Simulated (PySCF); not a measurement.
# SnAt and its ions

PBE0; Sn cc-pVDZ-PP with ECP28, At cc-pVDZ-PP with ECP60; scalar-relativistic core potentials (PySCF 2.14). Neutral (UKS): doublet (π ↑), Re = 2.822 Å, ωe = 170 cm⁻¹, De = 2.81 eV, HOMO -4.92 eV, LUMO -3.22 eV.

SnAt⁺ (UKS): singlet (closed shell), Re = 2.693 Å, ωe = 209 cm⁻¹. The energies at the minima are -476.82773 hartree for SnAt and -476.57848 for SnAt⁺.

(1) Work out the adiabatic ionisation energy, without and with harmonic zero-point energies (1 hartree = 27.2114 eV, 1 eV = 8065.5 cm⁻¹), and the change of the bond length.

These are scalar-relativistic numbers at best; spin–orbit coupling would shift them, the dissociation energy most. States were picked by a PBE0 search and need not be the measured ground states.

## Answers

(1) At PBE0: 0.24925 hartree = 6.782 eV between the minima; the zero-point term (209.0 − 170.0)/2 cm⁻¹ = +0.002 eV makes it 6.785 eV. Re changes by -12.9 pm against the neutral. The electron leaves a π orbital, and the shorter bond of the ion fits an antibonding orbital, or a change in how ionic the bond is.
